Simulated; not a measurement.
`CC(C)(C)C[SiH3]` and `CC(C)(C)N([SiH3])[SiH3]` differ in one atom or group.

PBE0-D4/def2-TZVP geometries, multiplicity 1.

| property | `CC(C)(C)C[SiH3]` |
| --- | --- |
| HOMO energy (PBE/def2-TZVPP) / eV | -7.12 |
| size of the dipole moment (B3LYP/def2-TZVPP) / D | 0.94 |
| HOMO–LUMO gap (PBE0/def2-TZVPP) / eV | 9.04 |
| size of the dipole moment (PBE/def2-TZVPP) / D | 0.99 |
| HOMO–LUMO gap (ωB97M-V/def2-TZVPP) / eV | 12.74 |
| LUMO energy (PBE0/def2-TZVPP) / eV | 0.66 |

What does the change do to each property? (An estimate is asked.)

The program gave:
```
                                        property  `CC(C)(C)N([SiH3])[SiH3]`  shift
               HOMO energy (PBE/def2-TZVPP) / eV                      -5.68   1.44
size of the dipole moment (B3LYP/def2-TZVPP) / D                       1.53   0.59
            HOMO–LUMO gap (PBE0/def2-TZVPP) / eV                       7.27  -1.77
  size of the dipole moment (PBE/def2-TZVPP) / D                       1.56   0.57
         HOMO–LUMO gap (ωB97M-V/def2-TZVPP) / eV                      11.16  -1.58
              LUMO energy (PBE0/def2-TZVPP) / eV                       0.31  -0.35
```

With PBE0 the HOMO rises by 1.42 eV and the LUMO falls by 0.35 eV, so the gap narrows by about 1.77 eV. PBE moves the HOMO by 1.44 eV and ωB97M-V by 1.37 eV. Dipoles are sizes alone; their direction can turn.

B3LYP here is the variant with VWN-RPA as its local correlation; programs differ in this.

Positive LUMOs are unbound, so they and the gaps depend on the basis.

Wall-clock times of runs on species here (20 to 22 atoms): PBE0-D4/def2-TZVPP single point (2 runs), 4.3 to 5.5 s each; wB97M-V/def2-TZVPP single point (2 runs), 4.8 to 9 s each; B97M-V/def2-TZVPP single point (2 runs), 7 to 8 s each; PBE0-D4/def2-TZVP relaxation (2 runs), 15 to 27 s each. They ran on one NVIDIA H100 GPU, with 2 to 3 threads of AMD EPYC 7R13 (where recorded). Some hosts and some GPUs were shared, so the times are rough. The program was a development build.
